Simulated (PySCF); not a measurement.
**Electric field gradients and quadrupole coupling constants**

Species: C₄H₉F₃N₂Si.
Z-matrix (Å and degrees, GFN2-xTB geometry), rows numbered from 1:
```
C 
C   1  1.4917
C   2  1.3292  1  123.33
C   3  1.4936  2  125.16  1     0.17
F   4  1.3517  3  113.71  2   -61.33
F   4  1.3440  3  111.72  2   179.03
F   4  1.3510  3  113.63  2    59.32
Si  2  1.9087  1  117.01  3  -178.66
N   8  1.7207  2  104.82  1  -141.13
N   8  1.7223  2  116.04  1   104.48
H   1  1.0897  2  108.93  3  -115.07
H   1  1.0861  2  113.57  3     6.12
H   1  1.0889  2  109.50  3   127.96
H   3  1.0786  2  121.43  1   179.44
H   8  1.4668  2  107.82  1   -13.15
H   9  1.0067  8  118.56  2    50.09
H   9  1.0068  8  117.71  2  -173.32
H  10  1.0074  8  118.14  2    72.81
H  10  1.0063  8  118.91  2   -64.59
```

Field gradients from the PBE0/pcSseg-1 density (PySCF, non-relativistic), principal values in atomic units, ordered |Vxx| ≤ |Vyy| ≤ |Vzz|:

```
atom     Vxx     Vyy      Vzz
  N9  0.2858  0.5924  -0.8782
 N10  0.2990  0.6111  -0.9101
```

Question: Find the asymmetry η = (Vxx − Vyy)/Vzz and the couplings χ = eQV/h (234.96 MHz × Q in barn × V in au), with Q(14N) = 0.02044 b.

Answer: 
```tsv
atom	environment	nucleus	η	χzz (MHz)	χxx (MHz)	χyy (MHz)
N9	silicon-bound nitrogen	14N	0.35	-4.218	1.373	2.845
N10	silicon-bound nitrogen	14N	0.34	-4.371	1.436	2.935
```

The tensor is traceless: Vxx + Vyy + Vzz = 0.

Question: What is Vzz at N10 in SI units (1 au = 9.71736 × 10²¹ V/m²)?

Answer: -0.9101 au = -8.844 × 10²¹ V/m².

Question: What couplings would deuterons (Q(2H) = 0.00286 b) have in place of the hydrogens, at this geometry?

Answer: 
| atom | bonded to | bond length (Å) | Vzz (au) | η | χzz (kHz) |
| --- | --- | --- | --- | --- | --- |
| H11 | C1 | 1.090 | 0.3111 | 0.03 | 209 |
| H12 | C1 | 1.086 | 0.3096 | 0.05 | 208 |
| H13 | C1 | 1.089 | 0.3124 | 0.04 | 210 |
| H14 | C3 | 1.079 | 0.3246 | 0.09 | 218 |
| H15 | Si8 | 1.467 | 0.1566 | 0.01 | 105 |
| H16 | N9 | 1.007 | 0.4298 | 0.16 | 289 |
| H17 | N9 | 1.007 | 0.4292 | 0.15 | 288 |
| H18 | N10 | 1.007 | 0.4278 | 0.16 | 288 |
| H19 | N10 | 1.006 | 0.4319 | 0.16 | 290 |

Isolated species at its GFN2-xTB geometry (one conformer only). GFN2-xTB bond lengths can be off by several hundredths of an ångström, more for odd bonds, and the gradients follow them. The basis is small and wasn't made for field gradients, so the couplings can be 20 % off.

The run behind these numbers computed NMR shieldings as well. The run took 84 s on an Arm Neoverse N1 with one thread, shared host, and the process peaked at 1.1 GiB of memory.
